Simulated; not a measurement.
CH₂Cl, charge +1, singlet, at a GFN2-xTB geometry (a state made from the parent by changing its charge). Base run: PBE/def2-SVP.

The input:
Input:
```yaml
crystal:
  periodic: [false, false, false]
  atoms:
    - {symbol: C, position_ang: [-1.02179729, 0.00441857, -0.05802083]}
    - {symbol: Cl, position_ang: [0.54796997, -0.00236959, 0.03111544]}
    - {symbol: H, position_ang: [-1.58802518, 0.94412265, -0.09525762]}
    - {symbol: H, position_ang: [-1.59668052, -0.93035099, -0.08557986]}
basis:
  gaussian:
    orbitals: def2-SVP
hamiltonian:
  xc: pbe
total_charge: 1
```

The base run was repeated with changes; each row names its change, and settings that it needs were set with it.

```
change                                                                 basis functions      E (Eh)
---------------------------------------------------------------------  ---------------  ----------
base                                                                                42  -498.70107
basis = ANO-RCC-VDZP; relativity = spin-free X2C                                    42  -500.34778
basis = x2c-TZVPall; relativity = none                                              80  -498.66481
basis = x2c-TZVPall; relativity = spin-free X2C; nucleus = Gaussian                 80  -500.34808
basis = jorge-DZP-DKH; relativity = none                                            49  -498.67411
basis = jorge-DZP-DKH; relativity = spin-free X2C                                   49  -500.32433
basis = jorge-DZP-DKH; relativity = spin-free X2C; nucleus = Gaussian               49  -500.32385
basis = ANO-RCC-VDZP; relativity = none                                             42  -498.52761
basis = ANO-RCC-VDZP; relativity = spin-free X2C; nucleus = Gaussian                42  -500.34728
basis = x2c-TZVPall; relativity = spin-free X2C                                     80  -500.34855
```

Absolute energies of different levels of theory aren't comparable as measures of quality.

The program warned in this series: the basis is contracted for relativity, which the run leaves out.

Basis sets contracted for a relativistic Hamiltonian are a mismatch without it, so the rows without relativity aren't non-relativistic limits. No row has spin-orbit coupling; sets with core potentials leave out the core electrons.
